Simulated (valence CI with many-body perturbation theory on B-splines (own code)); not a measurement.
# E1 line list for Ac6+

Method: relativistic CI+MBPT: five valence electrons over a frozen Dirac-Fock core [Xe] 4f14 5d10, radial functions for each j: 11 s, 11 p, 10 d, 8 f, 5 g, 2 h, with the one-electron correlation potential Σ1, the two-electron term Σ2, the three-electron term Σ3, Breit, model QED; selected CI, second order for the rest, scaled by the run's own slope (own B-spline code, finite nucleus).

Against measured spectra of neutral and singly charged lanthanides and actinides this method errs by a few hundred cm⁻¹ within a configuration and by up to about 5,000 between configurations. No measured levels were compared; by estimate levels hold to about 250 cm⁻¹ or 0.2 % of their energy and the worst to 1 %, as in measured heavy ions of charge 2 to 7; those with d or f electrons hold less well. Among the levels kept, up to 2300 cm⁻¹ of a level comes from second order outside the variational space, and about a tenth of that is noise between levels of different J, which matters for small intervals.

Lines 251 to 300 of 529 in falling wavelength, among levels below 49.001 eV, chosen from the strongest by gf and those to the six lowest levels. Wavelengths and rates use the calculated energies, so an error of 400 cm⁻¹ moves a line at 694.9 Å by 0.28 % and its rate by three times that or more. Electric multipoles are in the length gauge, E1 and E2 with the static RPA response of the core. Weak lines are less certain than strong ones. Lines between different terms over intervals too small for the method are left out, as are lines whose strength nearly cancels. Where a level lies close to another of its J and parity, the split of strength between their lines is uncertain. The highest levels of a list are the least certain.

Levels are named by their leading jj configuration (3d3/2^4 stands for four electrons in 3d with j = 3/2), which in mixed levels can hold well under half, so a name can repeat and another be missing. Letters in brackets count levels of one name in rising energy.

| λ vac (Å) | Upper | Lower | A (s⁻¹) | S (a.u.) |
| --- | --- | --- | --- | --- |
| 694.9 | (6s^2 6p1/2 6p3/2 6d5/2) J=5/2 [c] | (6s^2 6p3/2^3) J=3/2 | 1.99e+08 | 1.98e-01 |
| 694.7 | (5f5/2 6s 6p1/2^2 6p3/2) J=3/2 [b] | (5f5/2 6s^2 6p1/2 6p3/2) J=3/2 [b] | 3.59e+08 | 2.37e-01 |
| 692.6 | (5f5/2 6s 6p1/2^2 6p3/2) J=7/2 [b] | (5f7/2 6s^2 6p1/2 6p3/2) J=9/2 [b] | 3.27e+08 | 4.28e-01 |
| 690.3 | (6s 6p1/2^2 6p3/2 6d5/2) J=3/2 | (6s^2 6p1/2 6p3/2 6d3/2) J=5/2 [a] | 2.94e+08 | 1.91e-01 |
| 689.8 | (6s 6p1/2^2 6p3/2 6d5/2) J=5/2 | (6s^2 6p1/2 6p3/2 6d5/2) J=3/2 [a] | 2.59e+08 | 2.51e-01 |
| 688.6 | (6s^2 6p1/2^2 6d5/2) J=5/2 | (6s^2 6p1/2 6p3/2^2) J=3/2 | 8.04e+07 | 7.77e-02 |
| 687.6 | (5f7/2 6s 6p1/2^2 6p3/2) J=9/2 [b] | (5f7/2 6s^2 6p1/2 6p3/2) J=11/2 | 7.59e+08 | 1.22e+00 |
| 681.4 | (5f5/2 6s 6p1/2^2 6p3/2) J=7/2 [b] | (5f7/2 6s^2 6p1/2 6p3/2) J=9/2 [a] | 2.51e+08 | 3.14e-01 |
| 678.9 | (6s 6p1/2^2 6p3/2^2) J=3/2 | (6s^2 6p1/2 6p3/2^2) J=5/2 | 7.74e+08 | 4.78e-01 |
| 665.6 | (5f7/2 6s 6p1/2^2 6p3/2) J=5/2 [b] | (5f7/2 6s^2 6p1/2 6p3/2) J=7/2 [b] | 3.16e+08 | 2.76e-01 |
| 658.3 | (5f7/2 6s 6p1/2^2 6p3/2) J=9/2 [b] | (5f7/2 6s^2 6p1/2 6p3/2) J=9/2 [b] | 3.52e+08 | 4.96e-01 |
| 655.7 | (5f7/2 6s 6p1/2^2 6p3/2) J=7/2 [b] | (5f7/2 6s^2 6p1/2 6p3/2) J=9/2 [a] | 1.72e+08 | 1.92e-01 |
| 650.8 | (5f7/2 6s 6p1/2^2 6p3/2) J=9/2 [b] | (5f7/2 6s^2 6p1/2 6p3/2) J=7/2 [a] | 1.54e+08 | 2.10e-01 |
| 647.9 | (6s 6p1/2 6p3/2^3) J=3/2 | (6s^2 6p3/2^3) J=3/2 | 4.83e+08 | 2.60e-01 |
| 643.6 | (5f5/2 6s^2 6p1/2 6d3/2) J=9/2 | (5f7/2 6s^2 6p1/2 6p3/2) J=9/2 [c] | 1.67e+08 | 2.20e-01 |
| 642.8 | (6s 6p1/2^2 6p3/2^2) J=3/2 | (6s^2 6p1/2 6p3/2^2) J=3/2 | 3.27e+08 | 1.72e-01 |
| 641.5 | (6s^2 6p1/2^2 6f5/2) J=5/2 | (6s 6p1/2^2 6p3/2^2) J=3/2 | 3.11e+08 | 2.43e-01 |
| 638.7 | (6s 6p1/2 6p3/2^3) J=1/2 | (6s^2 6p3/2^3) J=3/2 | 7.57e+08 | 1.95e-01 |
| 629.7 | (6s^2 6p1/2^2 7s) J=1/2 | (6s^2 6p1/2 6p3/2^2) J=1/2 | 1.15e+08 | 2.85e-02 |
| 622.3 | (6s^2 6p1/2 6p3/2 7s) J=3/2 [a] | (6s^2 6p3/2^3) J=3/2 | 7.10e+07 | 3.38e-02 |
| 616.3 | (6s^2 6p1/2 6p3/2 6d3/2) J=3/2 [a] | (6s^2 6p1/2 6p3/2^2) J=1/2 | 6.00e+07 | 2.77e-02 |
| 601.0 | (6s^2 6p1/2^2 6f7/2) J=7/2 | (6s^2 6p1/2^2 6d5/2) J=5/2 | 4.61e+09 | 3.96e+00 |
| 600.4 | (6s^2 6p1/2 6p3/2 7p3/2) J=5/2 [a] | (6s^2 6p1/2^2 6d5/2) J=5/2 | 3.88e+08 | 2.49e-01 |
| 598.8 | (6s^2 6p1/2 6p3/2 7s) J=5/2 | (6s^2 6p3/2^3) J=3/2 | 3.78e+07 | 2.41e-02 |
| 597.5 | (5f7/2 6s^2 6p1/2 6d3/2) J=3/2 | (5f7/2 6s^2 6p1/2 6p3/2) J=3/2 | 5.79e+08 | 2.44e-01 |
| 594.1 | (5f5/2 6s^2 6p1/2 6d3/2) J=9/2 | (5f7/2 6s^2 6p1/2 6p3/2) J=9/2 [b] | 2.28e+08 | 2.36e-01 |
| 585.2 | (5f7/2 6s 6p1/2 6p3/2^2) J=3/2 | (5f7/2 6s^2 6p1/2 6p3/2) J=3/2 | 4.77e+08 | 1.89e-01 |
| 582.0 | (6s^2 6p1/2 6p3/2 7s) J=3/2 [b] | (5f5/2 6s^2 6p1/2^2) J=5/2 | 7.66e+07 | 2.98e-02 |
| 578.0 | (6s^2 6p1/2 6p3/2 7p1/2) J=5/2 [b] | (6s^2 6p1/2^2 6d3/2) J=3/2 | 2.66e+08 | 1.52e-01 |
| 577.1 | (5f7/2 6s^2 6p1/2 6d3/2) J=11/2 | (5f7/2 6s^2 6p1/2 6p3/2) J=11/2 | 1.28e+08 | 1.45e-01 |
| 575.2 | (5f5/2 6s 6p1/2 6p3/2^2) J=9/2 | (5f7/2 6s^2 6p1/2 6p3/2) J=9/2 [c] | 3.82e+08 | 3.59e-01 |
| 573.6 | (6s^2 6p1/2 6p3/2 7p3/2) J=7/2 | (6s^2 6p1/2^2 6d5/2) J=5/2 | 1.04e+09 | 7.75e-01 |
| 573.1 | (6s^2 6p1/2 6p3/2 6d3/2) J=5/2 [a] | (6s^2 6p1/2 6p3/2^2) J=5/2 | 1.60e+08 | 8.93e-02 |
| 571.9 | (6s^2 6p1/2 6p3/2 6d3/2) J=3/2 [a] | (6s^2 6p1/2 6p3/2^2) J=5/2 | 4.87e+08 | 1.80e-01 |
| 569.7 | (5f7/2 6s^2 6p1/2 6d3/2) J=9/2 [b] | (5f7/2 6s^2 6p1/2 6p3/2) J=7/2 [b] | 1.67e+08 | 1.53e-01 |
| 567.9 | (5f5/2 6s 6p1/2 6p3/2^2) J=7/2 [b] | (5f5/2 6s^2 6p1/2 6p3/2) J=7/2 [b] | 7.29e+08 | 5.27e-01 |
| 566.3 | (5f5/2 6s^2 6p1/2 6d3/2) J=5/2 [b] | (5f7/2 6s^2 6p1/2 6p3/2) J=5/2 [b] | 4.50e+08 | 2.42e-01 |
| 563.4 | (5f7/2 6s^2 6p1/2 6d5/2) J=3/2 | (5f7/2 6s^2 6p1/2 6p3/2) J=3/2 | 7.60e+08 | 2.68e-01 |
| 563.3 | (5f5/2 6s^2 6p1/2 6d5/2) J=5/2 | (5f7/2 6s^2 6p1/2 6p3/2) J=5/2 [b] | 1.36e+09 | 7.21e-01 |
| 561.9 | (5f5/2 6s^2 6p1/2 6d5/2) J=9/2 | (5f5/2 6s^2 6p1/2 6p3/2) J=7/2 [b] | 2.17e+08 | 1.90e-01 |
| 561.3 | (5f5/2 6s^2 6p1/2 6d5/2) J=9/2 | (5f7/2 6s^2 6p1/2 6p3/2) J=9/2 [c] | 1.29e+09 | 1.12e+00 |
| 556.3 | (5f7/2 6s^2 6p1/2 6d3/2) J=11/2 | (5f7/2 6s^2 6p1/2 6p3/2) J=9/2 [b] | 6.91e+08 | 7.05e-01 |
| 555.9 | (5f7/2 6s 6p1/2 6p3/2^2) J=13/2 | (5f7/2 6s^2 6p1/2 6p3/2) J=11/2 | 6.68e+08 | 7.93e-01 |
| 555.6 | (6s 6p1/2^2 6p3/2 6d3/2) J=3/2 [b] | (6s 6p1/2^2 6p3/2^2) J=3/2 | 1.07e+09 | 3.63e-01 |
| 554.7 | (5f5/2 6s 6p1/2 6p3/2^2) J=9/2 | (5f7/2 6s^2 6p1/2 6p3/2) J=7/2 [b] | 2.30e+08 | 1.94e-01 |
| 553.5 | (6s^2 6p1/2^2 6d3/2) J=3/2 | (6s^2 6p1/2^2 6p3/2) J=3/2 | 4.20e+08 | 1.41e-01 |
| 552.8 | (6s^2 6p1/2 6p3/2 6d3/2) J=7/2 | (6s^2 6p1/2 6p3/2^2) J=5/2 | 2.10e+08 | 1.40e-01 |
| 549.7 | (5f5/2 6s 6p1/2^2 6p3/2) J=5/2 [a] | (6s^2 6p3/2^3) J=3/2 | 2.94e+07 | 1.44e-02 |
| 549.0 | (5f7/2 6s^2 6p1/2 6d3/2) J=11/2 | (5f7/2 6s^2 6p1/2 6p3/2) J=9/2 [a] | 4.33e+08 | 4.24e-01 |
| 548.3 | (5f5/2 6s 6p1/2^2 6p3/2) J=5/2 [a] | (5f5/2 6s^2 6p1/2^2) J=5/2 | 1.52e+08 | 7.44e-02 |

Run time: the run behind this took 15 min on one thread of Intel Xeon at 2.3 GHz. The host was shared, so the time is rough.
